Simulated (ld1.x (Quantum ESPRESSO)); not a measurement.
Pseudopotential generation for Mn (Z = 25): PAW, PBE, scalar-relativistic.

| Quantity | Value |
| --- | --- |
| Element | manganese (Mn) |
| Generator | ld1.x (Quantum ESPRESSO) 7.5 |
| Type | PAW |
| Functional | PBE |
| Relativity | scalar-relativistic |
| Frozen core | [Ne] |
| Valence charge | 15 |
| Reference configuration | 3s2 3p6 3d5 4s1.75 4p0.25 |
| Partial waves | 3s (bound): rcut 1.15, rcutus 1.40 bohr; 4s (bound): rcut 1.15, rcutus 1.40 bohr; 3p (bound): rcut 1.25, rcutus 1.45 bohr; 4p (bound): rcut 1.25, rcutus 1.45 bohr; 3d (bound): rcut 1.70, rcutus 2.20 bohr; 3d channel at 1.8 Ry: rcut 1.70, rcutus 2.20 bohr |
| Local potential | all-electron potential smoothed inside 1.10 bohr (lloc = -1) |
| Core correction | Bessel-smoothed model core inside 0.80 bohr |
| Augmentation charge | PSQ, inside the norm-conserving radii |

Question: Does the generator finish with these settings?

Answer: Yes, a potential is produced and its reference levels are reproduced.

Question: Is the overlap operator S = 1 + Σ q|β⟩⟨β| positive definite (Bessel basis up to 400 Ry)?

Answer: No: its lowest eigenvalue is -1.113, in the p channel, so the generalised eigenproblem breaks down once the basis is large enough.

Question: Tests: 3s2 3p6 3d5 4s2 4p0; 3s2 3p6 3d5 4s1 4p0; 3s2 3p6 3d5 4s0 4p0; 3s2 3p6 3d5 4s1 4p1; 3s2 3p6 3d5 4s0 4p1; 3s2 3p6 3d4 4s2 4p0; 3s2 3p6 3d3 4s0 4p0. Which has the largest error in its energy relative to the reference configuration, and how large is it?

Answer: 3s2 3p6 3d3 4s0 4p0, with +356 meV (all-electron minus pseudo) on +106.36 eV.

The ghost test of this file was not conclusive. Its overlap operator is not positive definite in a basis up to 400 Ry (lowest eigenvalue p -1.11), so the file is unfit for use: the generalised eigenproblem breaks down once the basis is large enough, and its test numbers describe a broken file.

The calculation behind this needed 1.9 s of wall time on one thread (processor not recorded).
